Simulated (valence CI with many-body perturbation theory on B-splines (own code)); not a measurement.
# E1 line list for Fm¹⁸⁺

Level of theory: relativistic CI+MBPT: four valence electrons over a frozen Dirac-Fock core [Xe] 4f14 5d10, radial functions for each j: 7 s, 7 p, 7 d, 7 f, 4 g, 2 h, with the one-electron correlation potential Σ1, the two-electron term Σ2, the three-electron term Σ3, Breit, model QED; selected CI, second order for the rest, scaled by the run's own slope (own B-spline code, finite nucleus).

No measured spectrum was set against this ion. As an estimate, terms of the open shell hold to a few per cent of their energy, and close levels can change places; configurations with another count of f electrons can be misplaced by thousands of cm⁻¹.

Lines 51 to 100 of 473 in falling wavelength, among levels below 474690 cm⁻¹, chosen from the strongest by gf and those to the six lowest levels. Wavelengths and rates use the calculated energies, so an error of 2000 cm⁻¹ moves a line at 46.99 nm by 0.94 % and its rate by three times that or more. Electric multipoles are in the length gauge, E1 and E2 with the static RPA response of the core. Weak lines are less certain than strong ones. Lines between different terms over intervals too small for the method are left out, as are lines whose strength nearly cancels. Where a level lies close to another of its J and parity, the split of strength between their lines is uncertain. The highest levels of a list are the least certain.

Levels are named by their leading jj configuration (3d3/2^4 stands for four electrons in 3d with j = 3/2), which in mixed levels can hold well under half, so a name can repeat and another be missing. Letters in brackets count levels of one name in rising energy.

| λ vac (nm) | Upper | Lower | A (s⁻¹) | S (a.u.) |
| --- | --- | --- | --- | --- |
| 46.99 | (5f5/2^2 5f7/2^2) J=5 [b] | (5f5/2 5f7/2^2 6s) J=5 [b] | 3.87e+07 | 2.18e-02 |
| 46.79 | (5f5/2^2 5f7/2^2) J=4 [d] | (5f5/2 5f7/2^2 6s) J=4 [b] | 3.46e+07 | 1.57e-02 |
| 46.78 | (5f5/2^2 5f7/2^2) J=3 [b] | (5f5/2^2 5f7/2 6s) J=3 [d] | 4.87e+07 | 1.72e-02 |
| 46.72 | (5f5/2^2 5f7/2 6s) J=3 [d] | (5f5/2 5f7/2 6s^2) J=3 | 7.36e+06 | 2.59e-03 |
| 46.65 | (5f5/2^3 5f7/2) J=6 [b] | (5f5/2 5f7/2^2 6s) J=6 [a] | 4.32e+07 | 2.81e-02 |
| 46.55 | (5f5/2 5f7/2^2 6s) J=2 [c] | (5f5/2 5f7/2 6s^2) J=1 | 6.43e+07 | 1.60e-02 |
| 46.47 | (5f5/2^2 5f7/2^2) J=6 [c] | (5f5/2 5f7/2^2 6s) J=5 [d] | 5.86e+07 | 3.77e-02 |
| 46.35 | (5f7/2^3 6s) J=5 [a] | (5f7/2^2 6s^2) J=4 | 1.26e+08 | 6.79e-02 |
| 46.30 | (5f5/2 5f7/2^2 6s) J=4 [a] | (5f5/2 5f7/2 6s^2) J=3 | 2.29e+07 | 1.01e-02 |
| 46.28 | (5f5/2 5f7/2^2 6s) J=5 [c] | (5f5/2 5f7/2 6s^2) J=4 | 3.57e+06 | 1.92e-03 |
| 46.28 | (5f5/2^2 5f7/2 6s) J=4 [a] | (5f5/2^2 6s^2) J=4 | 6.10e+06 | 2.68e-03 |
| 46.24 | (5f5/2^3 6p1/2) J=5 | (5f5/2^2 5f7/2 6s) J=5 [b] | 9.97e+07 | 5.35e-02 |
| 46.23 | (5f5/2 5f7/2^2 6s) J=1 [a] | (5f5/2^2 6s^2) J=0 | 3.59e+07 | 5.25e-03 |
| 46.22 | (5f5/2 5f7/2 6s 6p1/2) J=5 [a] | (5f5/2 5f7/2 6s^2) J=6 | 7.17e+07 | 3.84e-02 |
| 46.13 | (5f5/2^2 5f7/2 6s) J=5 [c] | (5f5/2 5f7/2 6s^2) J=5 | 5.95e+07 | 3.17e-02 |
| 46.07 | (5f7/2^3 6s) J=3 [a] | (5f7/2^2 6s^2) J=2 | 4.24e+07 | 1.43e-02 |
| 46.06 | (5f5/2^2 5f7/2 6s) J=1 [a] | (5f5/2^2 6s^2) J=2 | 4.82e+07 | 6.97e-03 |
| 45.98 | (5f5/2 5f7/2 6s 6p1/2) J=5 [b] | (5f7/2^2 6s^2) J=6 | 2.96e+07 | 1.56e-02 |
| 45.93 | (5f5/2 5f7/2 6s 6p1/2) J=3 [a] | (5f5/2 5f7/2 6s^2) J=2 | 1.58e+08 | 5.29e-02 |
| 45.83 | (5f5/2^3 5f7/2) J=5 [b] | (5f5/2^2 5f7/2 6s) J=5 [b] | 3.39e+07 | 1.77e-02 |
| 45.73 | (5f5/2^2 5f7/2 6s) J=2 [b] | (5f5/2^2 6s^2) J=2 | 4.86e+07 | 1.15e-02 |
| 45.58 | (5f5/2 5f7/2 6s 6p1/2) J=6 [b] | (5f7/2^2 6s^2) J=6 | 1.67e+08 | 1.02e-01 |
| 45.53 | (5f5/2 5f7/2^2 6s) J=5 [b] | (5f5/2 5f7/2 6s^2) J=5 | 5.46e+06 | 2.80e-03 |
| 45.51 | (5f5/2^2 5f7/2 6p1/2) J=6 | (5f5/2 5f7/2^2 6s) J=6 [a] | 4.83e+07 | 2.92e-02 |
| 45.47 | (5f5/2^2 6s 6p1/2) J=3 [a] | (5f5/2 5f7/2 6s^2) J=4 | 1.18e+07 | 3.84e-03 |
| 45.45 | (5f5/2^3 6p1/2) J=4 | (5f5/2 5f7/2^2 6s) J=5 [a] | 5.38e+07 | 2.24e-02 |
| 45.22 | (5f5/2^2 5f7/2 6s) J=5 [b] | (5f5/2^2 6s^2) J=4 | 5.47e+06 | 2.74e-03 |
| 45.22 | (5f5/2^2 5f7/2^2) J=4 [d] | (5f5/2^2 6s 6p1/2) J=3 [a] | 3.54e+07 | 1.45e-02 |
| 45.19 | (5f5/2^3 6p1/2) J=5 | (5f5/2^2 5f7/2 6s) J=4 [a] | 4.63e+07 | 2.32e-02 |
| 45.12 | (5f5/2 5f7/2^2 6s) J=5 [c] | (5f5/2 5f7/2 6s^2) J=5 | 1.04e+07 | 5.20e-03 |
| 45.12 | (5f5/2^2 5f7/2 6p1/2) J=6 | (5f5/2^2 5f7/2 6s) J=7 [c] | 2.52e+07 | 1.48e-02 |
| 45.06 | (5f5/2^2 5f7/2^2) J=6 [b] | (5f5/2 5f7/2^2 6s) J=6 [a] | 3.35e+07 | 1.97e-02 |
| 45.05 | (5f5/2 5f7/2^2 6s) J=5 [e] | (5f5/2 5f7/2 6s^2) J=6 | 2.67e+07 | 1.33e-02 |
| 45.02 | (5f5/2 5f7/2^2 6s) J=4 [a] | (5f5/2 5f7/2 6s^2) J=5 | 3.17e+07 | 1.29e-02 |
| 45.01 | (5f5/2^2 5f7/2^2) J=2 [c] | (5f5/2^2 5f7/2 6s) J=2 [c] | 1.01e+08 | 2.27e-02 |
| 44.94 | (5f5/2 5f7/2^2 6s) J=7 [b] | (5f5/2 5f7/2 6s^2) J=6 | 1.36e+08 | 9.11e-02 |
| 44.91 | (5f5/2 5f7/2^2 6s) J=1 [b] | (5f5/2^2 6s^2) J=0 | 2.96e+07 | 3.98e-03 |
| 44.70 | (5f5/2^2 5f7/2^2) J=3 [c] | (5f5/2^2 5f7/2 6s) J=3 [d] | 6.11e+07 | 1.88e-02 |
| 44.69 | (5f5/2^2 5f7/2^2) J=8 [b] | (5f5/2^2 5f7/2 6s) J=7 [b] | 3.27e+07 | 2.45e-02 |
| 44.68 | (5f5/2 5f7/2^2 6s) J=2 [e] | (5f5/2 5f7/2 6s^2) J=1 | 8.23e+07 | 1.81e-02 |
| 44.63 | (5f5/2^3 5f7/2) J=6 [b] | (5f5/2 5f7/2^2 6s) J=5 [a] | 3.30e+07 | 1.88e-02 |
| 44.63 | (5f5/2^2 6s 6p1/2) J=4 [c] | (5f5/2 5f7/2 6s^2) J=3 | 3.68e+06 | 1.45e-03 |
| 44.62 | (5f5/2^2 6s 6p1/2) J=4 [a] | (5f5/2^2 6s^2) J=4 | 2.65e+08 | 1.05e-01 |
| 44.59 | (5f5/2^2 5f7/2 6p1/2) J=5 | (5f5/2 5f7/2^2 6s) J=6 [a] | 1.77e+08 | 8.50e-02 |
| 44.55 | (5f5/2^2 5f7/2^2) J=4 [d] | (5f5/2 5f7/2^2 6s) J=4 [a] | 6.49e+07 | 2.55e-02 |
| 44.54 | (5f5/2^2 5f7/2 6s) J=3 [c] | (5f5/2^2 6s^2) J=2 | 7.55e+06 | 2.30e-03 |
| 44.53 | (5f5/2 5f7/2^2 6s) J=3 [c] | (5f5/2 5f7/2 6s^2) J=2 | 4.21e+07 | 1.29e-02 |
| 44.52 | (5f5/2^2 6s 6p1/2) J=4 [c] | (5f5/2 5f7/2 6s^2) J=4 | 6.45e+06 | 2.53e-03 |
| 44.45 | (5f5/2^2 6s 6p1/2) J=4 [d] | (5f5/2 5f7/2 6s^2) J=4 | 4.52e+06 | 1.76e-03 |
| 44.45 | (5f5/2^2 5f7/2 6s) J=4 [c] | (5f5/2 5f7/2 6s^2) J=5 | 3.70e+07 | 1.44e-02 |

The calculation behind this took 7.6 min on one thread of Intel Xeon at 2.3 GHz. The host was shared with other jobs.
